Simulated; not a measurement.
Reaction (formal exchange of groups at a C–O bond): `N#CO` + `[CH3][GeH3]` → `[CH3][GeH2][C]#N` + H₂O

Gas-phase electronic energies from the program, PBE0-D4/def2-TZVP geometries. CBS: MP2 limit from def2 TZ/QZ plus the TZ coupled-cluster correction, frozen cores. This one scheme is used for every species. Functionals use def2-TZVPP. For Ge outer-core shells are correlated without core-valence functions, which leaves a few kJ/mol of doubt a bond. Scalar relativity is left out up to krypton. Each species was taken in one conformer, which may not be the lowest.

| level | ΔE (eV) |
| --- | --- |
| r2SCAN0-D4 | -1.10 |
| r2SCANh | -1.07 |

(1) What does CCSD(T)/CBS give? (Estimate.)

Largest T1 diagnostic among the species: 0.014.

Answers

(1) The program gave: -1.33 eV. The listed levels differ from it by 0.23, 0.26 eV.

From r2SCAN to r2SCAN0 (25 % exact exchange), in def2-TZVPP and without D4, ΔE moves by −0.04 eV. At CCSD(T), def2-SVP lies +0.36 eV from the extrapolated value and def2-TZVPP +0.04 eV.

CCSD(T)/CBS has its own doubt, a few kJ/mol and more with outer-core shells, so smaller differences from it don't rank the levels.

Wall times of runs on species here (3 to 9 atoms): CCSD(T)/def2-SVP single point (4 runs), 0.15 to 12 s each; PBE0-D4/def2-TZVP vibrational analysis (4 runs), 0.8 s to 4.5 min each. They ran on 2 threads of AMD EPYC 7R13 (where recorded). Some hosts were shared with other jobs. The program was a development build.
